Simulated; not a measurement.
Harmonic frequencies (cm⁻¹) at PBE0-D4/def2-TZVP from the program: 73, 110, 143, 153, 159, 363, 513, 549, 570, 609, 722, 776, 786, 1228, 1447, 1449, 1967, 2711, 3072, 3174, 3175.

Each molecule was computed in one conformer, which needn't be the lowest.

Question: Which molecule is it?
A. `[SeH][SnH2][SeH]`
B. `F[CH2][SnH2][SH]`
C. `[CH3][SnH]([F])[SH]`
D. `[OH][SnH]([F])[F]`

Answer: C.

Wall-clock times of runs on species here: PBE0-D4/def2-TZVP vibrational analysis (4 runs), 77 s to 2.5 min each. They ran on 2 to 4 threads of Arm Neoverse V2 (where recorded). Some shared hosts; development build.
